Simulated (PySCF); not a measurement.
C₃H₅GeNO. Atoms are numbered in the order given.

```xyz
11

C     -2.4025    -0.5444    -0.2210
C     -1.7131     0.5867    -0.0402
Ge     0.1751     0.5073     0.2945
N      1.3945     0.1584    -1.1001
C      1.4474    -1.0290    -0.6148
O      0.6905    -1.3054     0.4667
H     -1.9105    -1.5226    -0.1906
H     -3.4834    -0.5376    -0.3987
H     -2.2224     1.5569    -0.0612
H      0.6727     1.3796     1.4564
H      2.0635    -1.8555    -1.0062
```
Charge 0, spin multiplicity 1.

Geometry optimised at PBE0-D3(BJ)/def2-SVP. The structure was generated by enumeration; whether it is a known compound was not checked. One conformer was computed; it need not be the lowest.

These are PBE/pcSseg-1 run with PySCF values and carry that method's errors.

GIAO shieldings, no solvent; atoms alike by connectivity are averaged. δ = σ(ref) − σ: ¹³C against TMS (σ = 182.0 ppm); ⁷³Ge against GeH4 (σ = 1614.4 ppm); ¹⁵N against NH3 (σ = 267.0 ppm); ¹⁷O against H2O (σ = 334.3 ppm); ¹H against TMS (σ = 31.49 ppm), references at their B3LYP-D3(BJ)/def2-TZVP geometries, non-relativistic.

Computed chemical shifts:
```tsv
nucleus	atoms	count	δ (ppm)
¹³C	C5	1	181.4
¹³C	C1	1	148.1
¹³C	C2	1	142.7
⁷³Ge	Ge3	1	495.2
¹⁵N	N4	1	309.0
¹⁷O	O6	1	257.8
¹H	H11	1	7.94
¹H	H10	1	7.14
¹H	H7, H8	2	7.04
¹H	H9	1	6.91
```
